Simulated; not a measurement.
System: C4H5GeO (charge 0, doublet). It need not be the lowest isomer of its formula. 
Structure (B3LYP-D3(BJ)/def2-TZVP minimum search):
```
C
C 1 1.3674
H 2 1.0762 1 126.60
O 1 1.3767 2 109.88 3 180.00
C 4 1.3713 1 107.78 2 0.00
C 5 1.3456 4 107.81 1 0.00
H 5 1.0740 6 135.34 2 180.00
Ge 1 1.9427 2 132.07 3 0.00
H 8 1.5350 1 106.63 2 0.00
H 8 1.5368 9 110.30 1 -119.54
H 8 1.5368 9 110.30 10 -120.92
```
Charge 0, spin multiplicity 2.

Quantity: atomisation energy (electronic, to ground-state atoms), in kcal/mol. Correlated levels leave the core frozen unless marked. UHF or UKS for open shells. No spin-orbit coupling. Frozen are the shells of the preceding noble gas and the d and f shells that filled before the atom's block. Non-relativistic. The coupled-cluster limit lacks core correlation, which all-electron functionals hold. Basis-set limits of correlation are two-point, X^-3; Hartree-Fock from the larger set.

The UHF reference is spin-contaminated (<S^2> 0.35 over the pure value in the largest basis). 

```json
[
 {"level": "PBE-D4/def2-TZVPD", "program": "unnamed code + dftd4", "atomisation energy (kcal/mol)": "1089.5"},
 {"level": "BLYP/def2-TZVPD", "program": "unnamed code", "atomisation energy (kcal/mol)": "___"},
 {"level": "PBE0/def2-QZVPP", "program": "unnamed code", "atomisation energy (kcal/mol)": "1057.2"},
 {"level": "HSE06-D4/def2-TZVPD", "program": "unnamed code + dftd4", "atomisation energy (kcal/mol)": "1063.2"},
 {"level": "B2GP-PLYP-D3(BJ)/def2-TZVPD", "program": "unnamed code + dftd3", "atomisation energy (kcal/mol)": "___"},
 {"level": "SCS-MP2/cc-pVTZ", "program": "unnamed code", "atomisation energy (kcal/mol)": "1013.4"},
 {"level": "CCSD(T)/CBS(cc-pVTZ,cc-pVQZ)", "program": "unnamed code", "atomisation energy (kcal/mol)": "1043.0"}
]
```

Question: Fill in the missing entries.

Answer: 
- BLYP/def2-TZVPD, atomisation energy (kcal/mol): 1036.2
- B2GP-PLYP-D3(BJ)/def2-TZVPD, atomisation energy (kcal/mol): 1035.6
